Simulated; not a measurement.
Results of a calculation; reference values are marked as such.
Lr VIII, 96 electrons, occupied as [Rn] 5f10. Level of theory: Dirac Kohn-Sham, LB94 model potential, spin-unpolarised, spherical densities, finite nucleus; open shells fill j = l - 1/2 first; Fermi nuclear charge, rms radius 5.95 fm (estimated from 0.836 A^(1/3) + 0.57 fm) (a radial shooting solver on a logarithmic mesh with Libxc functionals).

Spin-orbit splittings of the eigenvalues, e(l+1/2) - e(l-1/2), with zeta = 2 splitting/(2l+1) and mean radii in bohr:

| shell | occ. | splitting (eV) | zeta (eV) | <r> j=l-1/2 | <r> j=l+1/2 |
|---|---|---|---|---|---|
| 2p | 6 | 6878 | 4586 | 0.03723 | 0.04910 |
| 3p | 6 | 1629 | 1086 | 0.1147 | 0.1358 |
| 3d | 10 | 305.5 | 122.2 | 0.1163 | 0.1223 |
| 4p | 6 | 446.3 | 297.5 | 0.2618 | 0.3016 |
| 4d | 10 | 77.87 | 31.15 | 0.2944 | 0.3055 |
| 4f | 14 | 22.13 | 6.322 | 0.2865 | 0.2918 |
| 5p | 6 | 121.3 | 80.85 | 0.5461 | 0.6288 |
| 5d | 10 | 17.92 | 7.167 | 0.6782 | 0.7046 |
| 5f | 10 | 3.223 | 0.9208 | 0.8744 | 0.8932 |
| 6p | 6 | 24.64 | 16.43 | 1.196 | 1.388 |
| 6d | 0 | 2.779 | 1.112 | 1.668 | 1.723 |

Run time: the calculation behind this took 0.27 s of wall time on one thread (processor not recorded).
